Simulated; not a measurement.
The bohrium ion Bh+, configuration [Rn] 5f14 6d4 7s2 (the NIST ground configuration). Calculated with a radial shooting solver on a logarithmic mesh with Libxc functionals: Dirac Kohn-Sham, PBE, spin-unpolarised, spherical densities, finite nucleus; open shells are shared between the two j in proportion to 2j + 1; Fermi nuclear charge, rms radius 5.97 fm (estimated from 0.836 A^(1/3) + 0.57 fm).

Unscreened Slater integrals over Kohn-Sham orbitals (cm^-1). Large and small components are both included.

F0(6d5/2,6d5/2): 93994
F2(6d5/2,6d5/2): 49203
F4(6d5/2,6d5/2): 32527
F0(6d5/2,6d3/2): 97236
F2(6d5/2,6d3/2): 50807
G2(6d5/2,6d3/2): 50582
G4(6d5/2,6d3/2): 33500
F0(6d5/2,7s1/2): 80684
G2(6d5/2,7s1/2): 31849
F0(6d5/2,5f7/2): 119310
F2(6d5/2,5f7/2): 33437
F4(6d5/2,5f7/2): 16354
G1(6d5/2,5f7/2): 12720
G3(6d5/2,5f7/2): 10756
G5(6d5/2,5f7/2): 8468.7
F0(6d3/2,6d3/2): 100890
F2(6d3/2,6d3/2): 52994
F0(6d3/2,7s1/2): 82431
G2(6d3/2,7s1/2): 29017
F0(6d3/2,5f7/2): 126900
F2(6d3/2,5f7/2): 38256
G3(6d3/2,5f7/2): 13355
G5(6d3/2,5f7/2): 10422
F0(7s1/2,7s1/2): 73336
F0(7s1/2,5f7/2): 93363
G3(7s1/2,5f7/2): 4255.6
F0(5f7/2,5f7/2): 235770
F2(5f7/2,5f7/2): 118930
F4(5f7/2,5f7/2): 78657
F6(5f7/2,5f7/2): 58184

Time and hardware: the calculation behind this took 0.28 s of wall time on one thread (processor not recorded).
